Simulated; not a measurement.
All-electron atom: No4+ in [Rn] 5f12 (the NIST ground configuration). All-electron calculation, Dirac Kohn-Sham, BP86, spin-unpolarised, spherical densities, point nucleus; open shells fill j = l - 1/2 first. Program: a radial shooting solver on a logarithmic mesh with Libxc functionals.

Spin-orbit splittings of the eigenvalues, e(l+1/2) - e(l-1/2), with zeta = 2 splitting/(2l+1) and mean radii in bohr:

| shell | occ. | splitting (eV) | zeta (eV) | <r> j=l-1/2 | <r> j=l+1/2 |
|---|---|---|---|---|---|
| 2p | 6 | 6502 | 4334 | 0.03802 | 0.04974 |
| 3p | 6 | 1538 | 1026 | 0.1168 | 0.1377 |
| 3d | 10 | 290.0 | 116.0 | 0.1180 | 0.1240 |
| 4p | 6 | 421.4 | 280.9 | 0.2665 | 0.3060 |
| 4d | 10 | 73.68 | 29.47 | 0.2991 | 0.3103 |
| 4f | 14 | 20.71 | 5.918 | 0.2921 | 0.2974 |
| 5p | 6 | 111.2 | 74.14 | 0.5606 | 0.6428 |
| 5d | 10 | 16.36 | 6.543 | 0.6982 | 0.7256 |
| 5f | 12 | 2.585 | 0.7386 | 0.9641 | 0.9906 |
| 6p | 6 | 18.89 | 12.59 | 1.294 | 1.527 |

Cost: the calculation behind this needed 0.3 s of wall time on one thread (processor not recorded).
